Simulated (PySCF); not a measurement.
H3Si, charge +1, singlet, at a GFN2-xTB geometry (a state made from the parent by changing its charge), with bond 2-1 at 1.3 times its length; SVWN5/def2-SVP in PySCF.

Input for PySCF:
```python
from pyscf import gto, scf, dft

mol = gto.Mole()
mol.atom = '''
    Si   -0.000000    0.000000    0.000000
    H    -0.812050    1.722517   -0.002276
    H     1.458967   -0.122009   -0.048824
    H    -0.834313   -1.203004    0.050575
'''
mol.basis = 'def2-svp'
mol.charge = 1
mol.spin = 0
mol.verbose = 4
mol.build()

mf = dft.RKS(mol)
mf.xc = 'lda,vwn'
mf.diis = False
mf.max_cycle = 100
mf.kernel()
```

Q: Write the output that PySCF gives for this input, abridged.

A: 
```
PySCF version 2.14.0

[INPUT] verbose = 4
[INPUT] num. atoms = 4
[INPUT] num. electrons = 16
[INPUT] charge = 1
[INPUT] spin (= nelec alpha-beta = 2S) = 0
[INPUT] symmetry False subgroup None
[INPUT] Mole.unit = angstrom
[INPUT] Symbol           X                Y                Z      unit          X                Y                Z       unit  Magmom
[...]
nuclear repulsion = 14.5754236225294
number of shells = 17
number of NR pGTOs = 57
number of NR cGTOs = 33
basis = def2-svp
ecp = {}

******** <class 'pyscf.dft.rks.RKS'> ********
method = RKS
initial guess = minao
damping factor = 0
level_shift factor = 0
DIIS disabled
SCF conv_tol = 1e-09
SCF conv_tol_grad = None
SCF max_cycles = 100
direct_scf = True
direct_scf_tol = 1e-13
XC library pyscf.dft.libxc version 7.1.2
    S. Lehtola, C. Steigemann, M. J. T. Oliveira, and M. A. L. Marques,  SoftwareX 7, 1–5 (2018)
XC functionals = lda,vwn
    P. A. M. Dirac,  Math. Proc. Cambridge Philos. Soc. 26, 376 (1930)
    F. Bloch,  Z. Phys. 57, 545 (1929)
    S. H. Vosko, L. Wilk, and M. Nusair,  Can. J. Phys. 58, 1200 (1980)
radial grids:
    Treutler-Ahlrichs [JCP 102, 346 (1995); DOI:10.1063/1.469408] (M4) radial grids

becke partition: Becke, JCP 88, 2547 (1988); DOI:10.1063/1.454033
pruning grids: <function nwchem_prune>
grids dens level: 3
symmetrized grids: False
atomic radii adjust function: <function treutler_atomic_radii_adjust>
small_rho_cutoff = 0
Set gradient conv threshold to 3.16228e-05
Initial guess from minao.
tot grids = 48608
init E= -289.695652493467
[...]
cycle= 1 E= -289.575751704938  delta_E= 0.12  |g|= 0.222  |ddm|=  1.6
[...]
cycle= 2 E= -289.577799009823  delta_E= -0.00205  |g|= 0.207  |ddm|= 0.827
[...]
cycle= 3 E= -289.570891764504  delta_E= 0.00691  |g|= 0.228  |ddm|= 0.751
[...]
cycle= 4 E= -289.555842725747  delta_E= 0.015  |g|= 0.264  |ddm|= 0.878
[...]
cycle= 5 E= -289.53066937205  delta_E= 0.0252  |g|= 0.34  |ddm|= 1.04
[...]
cycle= 6 E= -289.495822324802  delta_E= 0.0348  |g|= 0.377  |ddm|= 1.32
[...]
cycle= 7 E= -289.459006093122  delta_E= 0.0368  |g|= 0.478  |ddm|= 1.51
[...]
cycle= 8 E= -289.421871039007  delta_E= 0.0371  |g|= 0.469  |ddm|= 1.77
[...]
cycle= 9 E= -289.396432973865  delta_E= 0.0254  |g|= 0.573  |ddm|= 1.88
[...]
cycle= 10 E= -289.371787872115  delta_E= 0.0246  |g|= 0.52  |ddm|= 2.02
[...]
cycle= 11 E= -289.357954008838  delta_E= 0.0138  |g|= 0.626  |ddm|= 2.06
[...]
cycle= 12 E= -289.343742326033  delta_E= 0.0142  |g|= 0.545  |ddm|= 2.13
[...]
cycle= 13 E= -289.332963892129  delta_E= 0.0108  |g|= 0.658  |ddm|= 2.14
[...]
cycle= 14 E= -289.326093970091  delta_E= 0.00687  |g|= 0.56  |ddm|= 2.17
[...]
cycle= 15 E= -289.313790449217  delta_E= 0.0123  |g|= 0.681  |ddm|= 2.17
[...]
cycle= 16 E= -289.312782677443  delta_E= 0.00101  |g|= 0.57  |ddm|=  2.2
[...]
cycle= 17 E= -289.297118550493  delta_E= 0.0157  |g|= 0.701  |ddm|= 2.19
[...]
cycle= 18 E= -289.301352521478  delta_E= -0.00423  |g|= 0.579  |ddm|= 2.21
[...]
cycle= 19 E= -289.281649282932  delta_E= 0.0197  |g|= 0.719  |ddm|= 2.21
[...]
cycle= 20 E= -289.290851589368  delta_E= -0.0092  |g|= 0.588  |ddm|= 2.23
[...]
cycle= 21 E= -289.266886306072  delta_E= 0.024  |g|= 0.736  |ddm|= 2.23
[...]
cycle= 22 E= -289.280902967025  delta_E= -0.014  |g|= 0.596  |ddm|= 2.24
[...]
cycle= 23 E= -289.252622372369  delta_E= 0.0283  |g|= 0.752  |ddm|= 2.24
[...]
cycle= 24 E= -289.271334822449  delta_E= -0.0187  |g|= 0.605  |ddm|= 2.26
[...]
cycle= 25 E= -289.23873829708  delta_E= 0.0326  |g|= 0.768  |ddm|= 2.26
[...]
cycle= 26 E= -289.262017926499  delta_E= -0.0233  |g|= 0.613  |ddm|= 2.28
[...]
cycle= 27 E= -289.225097804843  delta_E= 0.0369  |g|= 0.783  |ddm|= 2.28
[...]
cycle= 28 E= -289.249247947691  delta_E= -0.0242  |g|= 0.625  |ddm|=  2.3
[...]
cycle= 29 E= -289.206313508472  delta_E= 0.0429  |g|= 0.804  |ddm|= 2.31
[...]
cycle= 30 E= -289.020354540776  delta_E= 0.186  |g|= 0.773  |ddm|= 2.36
[...]
cycle= 31 E= -288.887865007331  delta_E= 0.132  |g|=  1.1  |ddm|= 2.75
[...]
[...]
[...]
cycle= 50 E= -288.064746391019  delta_E= -0.274  |g|= 1.19  |ddm|=  4.9
[...]
cycle= 51 E= -287.790934352224  delta_E= 0.274  |g|= 1.57  |ddm|=  4.9
[...]
cycle= 52 E= -288.064648324614  delta_E= -0.274  |g|= 1.19  |ddm|=  4.9
[...]
cycle= 53 E= -287.790843013754  delta_E= 0.274  |g|= 1.57  |ddm|=  4.9
[...]
cycle= 54 E= -288.06460915525  delta_E= -0.274  |g|= 1.19  |ddm|=  4.9
[...]
cycle= 55 E= -287.790806522182  delta_E= 0.274  |g|= 1.57  |ddm|=  4.9
[...]
cycle= 56 E= -288.064593509148  delta_E= -0.274  |g|= 1.19  |ddm|=  4.9
[...]
cycle= 57 E= -287.790791943775  delta_E= 0.274  |g|= 1.57  |ddm|=  4.9
[...]
cycle= 58 E= -288.064587259162  delta_E= -0.274  |g|= 1.19  |ddm|=  4.9
[...]
cycle= 59 E= -287.790786119893  delta_E= 0.274  |g|= 1.57  |ddm|=  4.9
[...]
cycle= 60 E= -288.064584762514  delta_E= -0.274  |g|= 1.19  |ddm|=  4.9
[...]
cycle= 61 E= -287.790783793379  delta_E= 0.274  |g|= 1.57  |ddm|=  4.9
[...]
cycle= 62 E= -288.064583765188  delta_E= -0.274  |g|= 1.19  |ddm|=  4.9
[...]
cycle= 63 E= -287.790782863997  delta_E= 0.274  |g|= 1.57  |ddm|=  4.9
[...]
cycle= 64 E= -288.064583366789  delta_E= -0.274  |g|= 1.19  |ddm|=  4.9
[...]
cycle= 65 E= -287.790782492736  delta_E= 0.274  |g|= 1.57  |ddm|=  4.9
[...]
cycle= 66 E= -288.064583207641  delta_E= -0.274  |g|= 1.19  |ddm|=  4.9
[...]
cycle= 67 E= -287.790782344429  delta_E= 0.274  |g|= 1.57  |ddm|=  4.9
[...]
cycle= 68 E= -288.064583144067  delta_E= -0.274  |g|= 1.19  |ddm|=  4.9
[...]
cycle= 69 E= -287.790782285185  delta_E= 0.274  |g|= 1.57  |ddm|=  4.9
[...]
cycle= 70 E= -288.064583118672  delta_E= -0.274  |g|= 1.19  |ddm|=  4.9
[...]
cycle= 71 E= -287.790782261518  delta_E= 0.274  |g|= 1.57  |ddm|=  4.9
[...]
cycle= 72 E= -288.064583108526  delta_E= -0.274  |g|= 1.19  |ddm|=  4.9
[...]
cycle= 73 E= -287.790782252065  delta_E= 0.274  |g|= 1.57  |ddm|=  4.9
[...]
cycle= 74 E= -288.064583104474  delta_E= -0.274  |g|= 1.19  |ddm|=  4.9
[...]
cycle= 75 E= -287.790782248288  delta_E= 0.274  |g|= 1.57  |ddm|=  4.9
[...]
cycle= 76 E= -288.064583102855  delta_E= -0.274  |g|= 1.19  |ddm|=  4.9
[...]
cycle= 77 E= -287.790782246779  delta_E= 0.274  |g|= 1.57  |ddm|=  4.9
[...]
cycle= 78 E= -288.064583102208  delta_E= -0.274  |g|= 1.19  |ddm|=  4.9
[...]
cycle= 79 E= -287.790782246176  delta_E= 0.274  |g|= 1.57  |ddm|=  4.9
[...]
cycle= 80 E= -288.06458310195  delta_E= -0.274  |g|= 1.19  |ddm|=  4.9
[...]
cycle= 81 E= -287.790782245936  delta_E= 0.274  |g|= 1.57  |ddm|=  4.9
[...]
cycle= 82 E= -288.064583101846  delta_E= -0.274  |g|= 1.19  |ddm|=  4.9
[...]
cycle= 83 E= -287.79078224584  delta_E= 0.274  |g|= 1.57  |ddm|=  4.9
[...]
cycle= 84 E= -288.064583101806  delta_E= -0.274  |g|= 1.19  |ddm|=  4.9
[...]
cycle= 85 E= -287.790782245802  delta_E= 0.274  |g|= 1.57  |ddm|=  4.9
[...]
cycle= 86 E= -288.064583101788  delta_E= -0.274  |g|= 1.19  |ddm|=  4.9
[...]
cycle= 87 E= -287.790782245786  delta_E= 0.274  |g|= 1.57  |ddm|=  4.9
[...]
cycle= 88 E= -288.064583101783  delta_E= -0.274  |g|= 1.19  |ddm|=  4.9
[...]
cycle= 89 E= -287.79078224578  delta_E= 0.274  |g|= 1.57  |ddm|=  4.9
[...]
cycle= 90 E= -288.06458310178  delta_E= -0.274  |g|= 1.19  |ddm|=  4.9
[...]
cycle= 91 E= -287.790782245778  delta_E= 0.274  |g|= 1.57  |ddm|=  4.9
[...]
cycle= 92 E= -288.064583101779  delta_E= -0.274  |g|= 1.19  |ddm|=  4.9
[...]
cycle= 93 E= -287.790782245777  delta_E= 0.274  |g|= 1.57  |ddm|=  4.9
[...]
cycle= 94 E= -288.064583101778  delta_E= -0.274  |g|= 1.19  |ddm|=  4.9
[...]
cycle= 95 E= -287.790782245777  delta_E= 0.274  |g|= 1.57  |ddm|=  4.9
[...]
cycle= 96 E= -288.064583101777  delta_E= -0.274  |g|= 1.19  |ddm|=  4.9
[...]
cycle= 97 E= -287.790782245776  delta_E= 0.274  |g|= 1.57  |ddm|=  4.9
[...]
cycle= 98 E= -288.064583101778  delta_E= -0.274  |g|= 1.19  |ddm|=  4.9
[...]
cycle= 99 E= -287.790782245777  delta_E= 0.274  |g|= 1.57  |ddm|=  4.9
[...]
cycle= 100 E= -288.064583101778  delta_E= -0.274  |g|= 1.19  |ddm|=  4.9
SCF not converged.
SCF energy = -288.064583101778
```

The run did not converge; its last values are not results.
